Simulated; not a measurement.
A set of 12 reactions (group exchange), with CCSD(T)/CBS values in kJ/mol:

| reaction | ΔE |
| --- | --- |
| `[F][SnH]([SiH3])[Cl]` + `CSC=N` → `N=C[SiH3]` + `C[S][SnH]([F])[Cl]` | -19.4 |
| `O[SiH2]/C=C/[SiH3]` + `O[SiH2]S` → `O[SiH2][SiH](O)S` + `C=C[SiH3]` | 14.4 |
| `NC[CH2][ZnH]` + `FC[SiH3]` → `F[CH]([SiH3])[ZnH]` + `CCN` | 11.1 |
| `C[O][Sn]([F])([F])[c]1ccccc1` + CH₃OH → `C[O][Sn]([OH])([F])[F]` + `Cc1ccccc1` | -79.2 |
| `[SiH3][O][Mg][SH]` + `CSC(C)C` → `C[S][Mg][O][SiH3]` + `CC(C)S` | 25.4 |
| `C[S][Al]([F])[Cl]` + `C=C(F)F` → `[F][Al]([F])[Cl]` + `C=C(F)SC` | -102.4 |
| `BS[SiH3]` + `N[SiH2][SiH3]` → `BS[SiH2][SiH2][SiH3]` + NH₃ | 21.8 |
| `O[SiH](F)[SiH2]S` + CH₃NH₂ → `NC[SiH2]S` + `O[SiH2]F` | -0.1 |
| `NB(N)N` + `CC(=O)OC(C)C` → `CC(C)OB(N)N` + `CC(N)=O` | -20.6 |
| `C[B]([GeH3])[SeH]` + `CC(F)F` → `CC(F)(F)[SeH]` + `C[BH][GeH3]` | 155.0 |
| `O[SiH2]CBr` + `[CH3][InH2]` → `[CH3][InH][CH2]Br` + `O[SiH3]` | 6.9 |
| `O[Si]1([SeH])CN1` + `O[SiH](O)O` → `O[Si](O)(O)[SeH]` + `O[SiH]1CN1` | -4.3 |

Computed with an electronic-structure code on PBE0-D4/def2-TZVP structures; ΔE is electronic, products minus reactants. CCSD(T)/CBS adds triple-zeta CCSD(T) − MP2 to the extrapolated MP2 energy (def2 sets, frozen cores). This one scheme is used for every species. DFT in def2-TZVPP. B3LYP here is the variant with VWN-RPA as its local correlation; programs differ in this. Elements past krypton have def2 core potentials. For Br, Ge, In, Mg, Se, Sn outer-core shells are correlated without core-valence functions, which leaves a few kJ/mol of doubt a bond. Scalar relativity is left out up to krypton. One conformer a species, not always the lowest. Close contacts that the SMILES don't draw, and that count in the energies: Zn···N 2.48 Å in `NC[CH2][ZnH]`; Br···In 3.07 Å in `[CH3][InH][CH2]Br`.

Give the mean, mean absolute and largest difference (level minus CCSD(T)/CBS, kJ/mol) for: PBE-D4, r2SCAN-D4, PBE0-D4, B3LYP-D4, ωB97X-V, ωB97M-V, B2PLYP, PBE, PBE0, CCSD/def2-TZVPP, HF/def2-QZVPP, SCS-MP2/def2-QZVPP, HF/CBS(def2), CCSD/CBS(def2). (Best estimate.)

The calculation gave: 
```
             level  mean  mean absolute  largest
            PBE-D4   2.2            9.9     22.4
         r2SCAN-D4   2.3            6.0     17.3
           PBE0-D4   3.0            7.9     20.2
          B3LYP-D4   1.5            5.5     10.3
           ωB97X-V   2.1            4.8     14.5
           ωB97M-V   2.0            4.7     13.1
            B2PLYP   1.7            3.7     11.9
               PBE   2.5            9.1     23.9
              PBE0   3.3            7.0     20.8
   CCSD/def2-TZVPP   1.9            2.8      6.7
     HF/def2-QZVPP   2.7            9.3     34.9
SCS-MP2/def2-QZVPP   0.2            3.4     12.4
      HF/CBS(def2)   2.6            9.4     35.1
    CCSD/CBS(def2)   0.2            1.4      5.3
```

The largest T1 diagnostic in the set is 0.015, for `BS[SiH2][SiH2][SiH3]` (customary mark 0.02).

CCSD(T)/CBS is a level of theory with its own doubt, and the functionals carry their triple-zeta basis error, so these figures describe this set and don't rank the functionals.

Wall-clock times of runs on species here (4 to 19 atoms): PBE-D4/def2-TZVPP single point (48 runs), 0.85 to 12 s each on 2 to 4 threads, plus one NVIDIA H100 GPU for 4 of the runs; B3LYP-D4/def2-TZVPP single point (48 runs), 0.83 to 15 s each on 2 to 4 threads, plus one NVIDIA H100 GPU for 4 of the runs; wB97X-V/def2-TZVPP single point (48 runs), 1.9 to 28 s each on 2 to 4 threads, plus one NVIDIA H100 GPU for 4 of the runs; MP2/def2-QZVPP single point (41 runs), 4.2 to 46 s each on 2 to 4 threads, plus one NVIDIA H100 GPU for 6 of the runs; PBE0-D4/def2-TZVP relaxation (48 runs), 2.4 s to 4.9 min each on 2 to 4 threads, plus one NVIDIA H100 GPU for 6 of the runs; PBE0-D4/def2-TZVP vibrational analysis (37 runs), 7.5 s to 5.1 min each on 2 to 4 threads, plus one NVIDIA H100 GPU for 3 of the runs. They ran on various AMD EPYC, Arm Neoverse and Intel Xeon processors (where recorded). Some hosts and some GPUs were shared with other jobs. The program was a development build.
